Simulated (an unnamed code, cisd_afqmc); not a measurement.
Species: HSe, charge 0, doublet. HSe (SMILES [SeH], doublet).
B3LYP-D3(BJ)/def2-TZVP minimum from the unnamed code:
```xyz
2

Se     0.0000     0.0000    -0.0421
H      0.0000     0.0000     1.4328
```
Charge 0, spin multiplicity 2.

Atomisation energy term by term, kcal/mol (programs: unnamed code, cisd_afqmc). Radicals and triplets start from unrestricted determinants; spin-orbit coupling is neglected. Cores are frozen in correlated methods (noble-gas shells, and filled d and f shells in the p block). No relativity. AFQMC/CISD: phaseless, guided by CISD from CCSD amplitudes; bars are statistical, one sigma. Outlying blocks are dropped, and bars are widened where a walk drifts. Over all cases where full CI ran beside it in this data, AFQMC minus full CI had a median of +0.1 mEh and passed +0.4 mEh in a tenth of the cases. CBS(X,Y): correlation extrapolated as X^-3, Hartree-Fock from the larger set (Q,5: extrapolated as (X+1)exp(-9√X)). A bracket is a step between two methods taken in the basis named. For partners of very few electrons the exact lower level stands in for a higher one.

```json
[
 {"term": "Hartree-Fock", "basis": "CBS(cc-pVQZ,cc-pV5Z)", "kcal/mol": "52.17"},
 {"term": "CCSD correlation", "basis": "CBS(cc-pVQZ,cc-pV5Z)", "kcal/mol": "24.66"},
 {"term": "(T)", "basis": "CBS(cc-pVQZ,cc-pV5Z)", "kcal/mol": "1.06"},
 {"term": "CCSDT(Q) - CCSD(T)", "basis": "cc-pV5Z", "kcal/mol": "0.10"},
 {"term": "CCSDTQ - CCSDT(Q)", "basis": "cc-pVTZ", "kcal/mol": "0.00"},
 {"term": "minus zero-point energy", "basis": "B3LYP-D3(BJ)/def2-TZVP, harmonic", "kcal/mol": "-3.43"},
 {"term": "sum: D0", "basis": "", "kcal/mol": "74.6"}
]
```

The step beyond CCSD(T) by other levels: CCSDTQ in cc-pVDZ 0.12; AFQMC/CISD in cc-pVDZ 0.07 ± 0.09; CCSDT(Q) in cc-pVDZ 0.12; CCSDTQ in cc-pVTZ 0.10; CCSDT(Q) in cc-pVTZ 0.10; CCSDT(Q) in cc-pVQZ 0.10 kcal/mol.
